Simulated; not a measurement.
Task: These are the eigenvalues of the occupied orbitals of an atom or ion with whole-number occupations (eV). All-electron calculation, scalar-relativistic Kohn-Sham, exchange-only r2SCAN, spin-unpolarised, spherical densities, finite nucleus; meta-GGA in the generalised Kohn-Sham scheme; Fermi nuclear charge, rms radius of each element as measured or else 0.836 A^(1/3) + 0.57 fm. Program: a radial shooting solver on a logarithmic mesh with Libxc functionals.

orbital  eigenvalue
1s        -101434.1
2s        -18594.83
2p        -15722.04
3s        -4603.955
3p        -3790.922
3d        -3021.298
4s        -1125.704
4p        -858.3704
4d        -566.6936
4f        -250.6275
5s        -229.9274
5p        -151.1757
5d         -63.0751
6s         -33.4557
6p         -16.8994

Which element is it, and in what charge state? The configuration may be excited.

Result: Z = 87, francium, charge +1: Fr+ in [Rn]. The list shows which subshells hold electrons but not how many an open one holds; the 1s level, -3727.6 hartree, gives Z - s = 86.3 by -(Z - s)^2/2, which with screening and relativity narrows Z to a few neighbours, and the depths of the outer levels then fix element, charge and occupations together.

Cost: the calculation behind this needed 0.11 s of wall time on one thread (processor not recorded).
